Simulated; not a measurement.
Neutral rhodium, 45 electrons, occupied as [Ar] 3d10 4s2 4p5.75 4d8 5s1 6s0.25 (fractional occupations, a model configuration).

Method: scalar-relativistic Kohn-Sham, BP86, spin-polarised, spherical densities, finite nucleus; open shells are filled with parallel spins first (spin-orbit coupling, left out, can overturn this in heavy ions); Fermi nuclear charge, rms radius 4.4945 fm; computed with a radial shooting solver on a logarithmic mesh with Libxc functionals.

Energy parts (eV):
| part | energy |
|---|---|
| total | -130194.870 |
| kinetic | 134831.559 |
| electron-nucleus | -314124.607 |
| Hartree | 52891.697 |
| exchange-correlation | -3793.519 |

Orbitals (lengths in bohr, moments of r in powers of bohr; r(max) is where P^2 peaks):
[
 {"orbital": "1s up", "occ.": "1", "eigenvalue (eV)": "-23045.68", "<r^4>": "5.364e-06", "<r>": "0.03263", "<r^2>": "0.001438", "r(max)": "0.02117"},
 {"orbital": "1s down", "occ.": "1", "eigenvalue (eV)": "-23045.61", "<r^4>": "5.364e-06", "<r>": "0.03263", "<r^2>": "0.001438", "r(max)": "0.02117"},
 {"orbital": "2s up", "occ.": "1", "eigenvalue (eV)": "-3343.501", "<r^4>": "0.0009689", "<r>": "0.1419", "<r^2>": "0.02374", "r(max)": "0.1198"},
 {"orbital": "2s down", "occ.": "1", "eigenvalue (eV)": "-3343.170", "<r^4>": "0.0009688", "<r>": "0.1419", "<r^2>": "0.02374", "r(max)": "0.1198"},
 {"orbital": "2p up", "occ.": "3", "eigenvalue (eV)": "-2996.861", "<r^4>": "0.0006941", "<r>": "0.1237", "<r^2>": "0.01869", "r(max)": "0.09575"},
 {"orbital": "2p down", "occ.": "3", "eigenvalue (eV)": "-2996.581", "<r^4>": "0.0006940", "<r>": "0.1237", "<r^2>": "0.01869", "r(max)": "0.09575"},
 {"orbital": "3s up", "occ.": "1", "eigenvalue (eV)": "-599.7269", "<r^4>": "0.04694", "<r>": "0.3907", "<r^2>": "0.1747", "r(max)": "0.3514"},
 {"orbital": "3s down", "occ.": "1", "eigenvalue (eV)": "-599.5033", "<r^4>": "0.04690", "<r>": "0.3906", "<r^2>": "0.1746", "r(max)": "0.3515"},
 {"orbital": "3p up", "occ.": "3", "eigenvalue (eV)": "-485.7766", "<r^4>": "0.05078", "<r>": "0.3905", "<r^2>": "0.1772", "r(max)": "0.3446"},
 {"orbital": "3p down", "occ.": "3", "eigenvalue (eV)": "-485.5252", "<r^4>": "0.05070", "<r>": "0.3905", "<r^2>": "0.1771", "r(max)": "0.3447"},
 {"orbital": "3d up", "occ.": "5", "eigenvalue (eV)": "-303.5445", "<r^4>": "0.05100", "<r>": "0.3704", "<r^2>": "0.1640", "r(max)": "0.2913"},
 {"orbital": "3d down", "occ.": "5", "eigenvalue (eV)": "-303.1991", "<r^4>": "0.05086", "<r>": "0.3703", "<r^2>": "0.1639", "r(max)": "0.2914"},
 {"orbital": "4s up", "occ.": "1", "eigenvalue (eV)": "-85.6366", "<r^4>": "1.784", "<r>": "0.9789", "<r^2>": "1.086", "r(max)": "0.8808"},
 {"orbital": "4s down", "occ.": "1", "eigenvalue (eV)": "-84.0689", "<r^4>": "1.777", "<r>": "0.9777", "<r^2>": "1.084", "r(max)": "0.8797"},
 {"orbital": "4p up", "occ.": "3", "eigenvalue (eV)": "-53.4971", "<r^4>": "2.846", "<r>": "1.079", "<r^2>": "1.336", "r(max)": "0.9432"},
 {"orbital": "4p down", "occ.": "2.75", "eigenvalue (eV)": "-51.8716", "<r^4>": "2.837", "<r>": "1.078", "<r^2>": "1.334", "r(max)": "0.9420"},
 {"orbital": "4d up", "occ.": "5", "eigenvalue (eV)": "-8.7187", "<r^4>": "19.00", "<r>": "1.547", "<r^2>": "2.951", "r(max)": "1.141"},
 {"orbital": "4d down", "occ.": "3", "eigenvalue (eV)": "-7.0637", "<r^4>": "20.82", "<r>": "1.560", "<r^2>": "3.024", "r(max)": "1.140"},
 {"orbital": "5s up", "occ.": "1", "eigenvalue (eV)": "-6.1307", "<r^4>": "197.2", "<r>": "3.084", "<r^2>": "10.91", "r(max)": "2.562"},
 {"orbital": "5s down", "occ.": "0", "eigenvalue (eV)": "-4.8698", "<r^4>": "255.6", "<r>": "3.226", "<r^2>": "12.09", "r(max)": "2.605"},
 {"orbital": "6s up", "occ.": "0.25", "eigenvalue (eV)": "-0.7641", "<r^4>": "31280", "<r>": "11.47", "<r^2>": "146.6", "r(max)": "10.33"}
]

The highest occupied level is 6s up at -0.764 eV. The configuration is held as typed, so some empty levels lie below it. The spin density at the nucleus is 15.50 e/bohr^3 (1s -0.10, 2s -0.49, 3s 0.28, 4s -1.03, 5s 16.64, 6s 0.19). The electron density at the nucleus is 1.239e+05 e/bohr^3 (large components only). Spin moment in Bohr magnetons: 3.5. The density falls to 0.001 e/bohr^3 at r = 4.29 bohr.

Cost: the calculation behind this needed 0.3 s on one thread (processor not recorded).
